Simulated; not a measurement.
Reactions of C3H9AlO (`CC(C)[O][AlH2]`).

Program: an electronic-structure code. Geometries: PBE0-D4/def2-TZVP. ΔE: electronic, gas phase. CCSD(T)/CBS is the MP2 limit (def2-TZVPP, def2-QZVPP) plus CCSD(T) − MP2 in def2-TZVPP, frozen cores. This one scheme is used for every species. DFT in def2-TZVPP. For Ge, Se, Ti outer-core shells are correlated without core-valence functions, which leaves a few kJ/mol of doubt a bond. Scalar relativity is left out up to krypton. Each species was taken in one conformer, which may not be the lowest. Close contacts that the SMILES don't draw, and that count in the energies: Cl···B 2.25 Å in `B[SiH2][SiH](C)Cl`; Al···Cl 2.52 Å in `C[SiH](Cl)[SiH2][AlH2]`.

```json
{"reaction": "`CC(C)[O][AlH2]` + `C=CCOC=C` → `C=CC[O][AlH2]` + `C=COC(C)C`", "CCSD(T)/CBS(def2) (kJ/mol)": "?"}
{"reaction": "`CC(C)[O][AlH2]` + `O[SiH2][SiH2]Cl` → `C[SiH](Cl)[SiH2]O` + `CC[O][AlH2]`", "CCSD(T)/CBS(def2) (kJ/mol)": "-35"}
{"reaction": "`CC(C)[O][AlH2]` + `OB(O)F` → `CC(C)OB(O)F` + `[OH][AlH2]`", "CCSD(T)/CBS(def2) (kJ/mol)": "-9"}
{"reaction": "`CC(C)[O][AlH2]` + `CCO` → `CC(C)C(C)O` + `[OH][AlH2]`", "CCSD(T)/CBS(def2) (kJ/mol)": "-55"}
{"reaction": "`CC(C)[O][AlH2]` + `[CH3][GeH]([SH])[Cl]` → `C[S][GeH]([CH3])[Cl]` + `CC[O][AlH2]`", "CCSD(T)/CBS(def2) (kJ/mol)": "31"}
{"reaction": "`CC(C)[O][AlH2]` + `[OH][Ti]([F])([Cl])[SeH]` → `C[Se][Ti]([OH])([F])[Cl]` + `CC[O][AlH2]`", "CCSD(T)/CBS(def2) (kJ/mol)": "?"}
{"reaction": "`CC(C)[O][AlH2]` + `C#CNCN` → `C#CN(C)CN` + `CC[O][AlH2]`", "CCSD(T)/CBS(def2) (kJ/mol)": "30"}
{"reaction": "`CC(C)[O][AlH2]` + `B[SiH2][SiH](C)Cl` → `C[SiH](Cl)[SiH2][AlH2]` + `BOC(C)C`", "CCSD(T)/CBS(def2) (kJ/mol)": "-74"}
```

Problem. Fill in the missing values. (Best estimate.)

Solution. Computed: `CC(C)[O][AlH2]` + `C=CCOC=C` → `C=CC[O][AlH2]` + `C=COC(C)C`: 0.0 kJ/mol; `CC(C)[O][AlH2]` + `[OH][Ti]([F])([Cl])[SeH]` → `C[Se][Ti]([OH])([F])[Cl]` + `CC[O][AlH2]`: +14.5 kJ/mol.

Largest T1 diagnostic: 0.023, for `[OH][Ti]([F])([Cl])[SeH]`.

Wall times of runs on species here (5 to 18 atoms): PBE0-D4/def2-TZVPP single point (21 runs), 0.7 to 8 s each on 2 to 4 threads, plus one NVIDIA H100 GPU for 5 of the runs; CCSD(T)/def2-QZVPP single point (2 runs), 30 s to 5.9 min each on 2 to 3 threads, plus one NVIDIA H100 GPU for one of the runs. They ran on various AMD EPYC, Arm Neoverse and Intel Xeon processors (where recorded). Some hosts and some GPUs were shared with other jobs. The program was a development build.
